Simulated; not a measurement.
**Telling isomers of CH3B2FO apart by their spectra**

These gas-phase data were calculated for one isomer of CH3B2FO at r2SCAN-D4/def2-SVP (harmonic, unscaled wavenumbers; equilibrium rotational constants with average atomic masses):

```
rotational constants            : 14.33, 2.472, 2.279 GHz
all wavenumbers above 1500 cm⁻¹ : 3132, 3053, 2629, 2046
```

Candidates:

(1) `O=BCBF`, a singlet
(2) `CB(F)B=O`, a singlet

Problem. Which structure fits?

Solution. Candidate (1). The band at 2629 cm⁻¹ lies where the B–H stretch is expected; (2) has no mode between 2350 and 2900 cm⁻¹.

The same quantities for all candidates:

```
     rotational constants (GHz)  wavenumbers above 1500 cm⁻¹  E above the lowest, r2SCAN-D4/def2-SVP (kcal/mol)
(1)         14.33, 2.472, 2.279       3132, 3053, 2629, 2046                                                0.0
(2)         8.746, 3.046, 2.291       3155, 3103, 3025, 2024                                                5.9
```

Harmonic stretches to hydrogen usually lie a few per cent above observed fundamentals. Each candidate is one conformer. Programs: an electronic-structure code.

Run times: 4 timed runs behind this (inputs of 8 atoms) needed 31 to 88 s of wall time each, on one thread of Arm Neoverse V2. Launch command: `dft run input.yaml --threads 1 --pin off --max-ram 2610MiB --events-out events.jsonl --progress --plain --runs-dir runs`. The hosts were shared with other jobs. The program was a development build.
